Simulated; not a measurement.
# A barrier at the coupled-cluster level

Start structure (C2H7B2F3O, singlet), relaxed at PBE0-D4/def2-TZVP:

B1  (-0.212, -0.142, -0.185)
O2  (0.902, -0.476, 0.831)
C3  (0.114, -0.660, -1.624)
C4  (-1.651, -0.139, 0.441)
B5  (1.455, 0.967, 0.831)
F6  (0.392, 1.437, -0.100)
F7  (1.313, 1.523, 2.049)
F8  (2.656, 1.045, 0.256)
H9  (0.552, -0.694, 1.703)
H10  (-0.109, -1.730, -1.692)
H11  (-0.501, -0.159, -2.375)
H12  (1.164, -0.525, -1.894)
H13  (-2.366, 0.347, -0.227)
H14  (-2.005, -1.166, 0.580)
H15  (-1.705, 0.370, 1.408)
(Å)

The step: C₂H₇BO ([CH3][B]([CH3])[OH]) + BF₃ ([F][B]([F])[F]) → C₂H₆BF ([CH3][B]([CH3])[F]) + BHOF₂ ([OH][B]([F])[F]); dative contacts that become bonds: B1–F6, O2–B5; bonds broken: B1–O2, B5–F6. Computed with an electronic-structure code (basis: def2-TZVPP and def2-QZVPP); correlated methods freeze the cores. Extrapolation: Hartree–Fock as exp(−7.88 √X), correlation as X^−2.97. Energies below are by CCSD(T) at an estimated basis limit (MP2 extrapolated from triple and quadruple zeta, plus CCSD(T) − MP2 in triple zeta).

Problem. What are the electronic barrier and the energy of the step, from the start structure to the end structure? (An estimate is asked for; the value comes from the calculation.)

Solution. The calculation gives: Barrier 0.204 eV; step energy -0.086 eV (downhill); reverse barrier, their difference, 0.290 eV. Barrier and step energy count from the start structure, the reverse barrier from the end structure.

The saddle point: One imaginary mode of 277i cm⁻¹.
```json
{"pair": "B1–F6", "start (Å)": "1.69", "saddle (Å)": "1.43", "end (Å)": "1.35"}
{"pair": "O2–B5", "start (Å)": "1.55", "saddle (Å)": "1.42", "end (Å)": "1.35"}
{"pair": "B1–O2", "start (Å)": "1.54", "saddle (Å)": "1.85", "end (Å)": "3.07"}
{"pair": "B5–F6", "start (Å)": "1.49", "saddle (Å)": "1.96", "end (Å)": "2.79"}
```

Zero-point energy (harmonic, PBE0-D4): ZPE is 2.921 eV at the start and 2.890 eV at the saddle, so the barrier goes from 0.204 to 0.173 eV.

No T1 diagnostic of these runs exceeds 0.012.

Ligand swaps between two centres remove the fluorinated layer in thermal atomic layer etching, and scramble precursors in the gas phase.

Labels in which every atom is bracketed show which atoms are joined, not bond orders.

For scale, one of the runs: CCSD(T)/def2-TZVPP, 346 basis functions, launched by `dft run in.yaml --threads 4 --pin off --events-out ev --progress --plain --max-ram 41984MiB --backend cuda --devices 0, --max-vram 37GiB`. Hardware: 4 CPU threads of an AMD EPYC 7R13 and a share of one NVIDIA H100, shared host. Wall time 8.1 s; peak host memory 0.88 GiB.
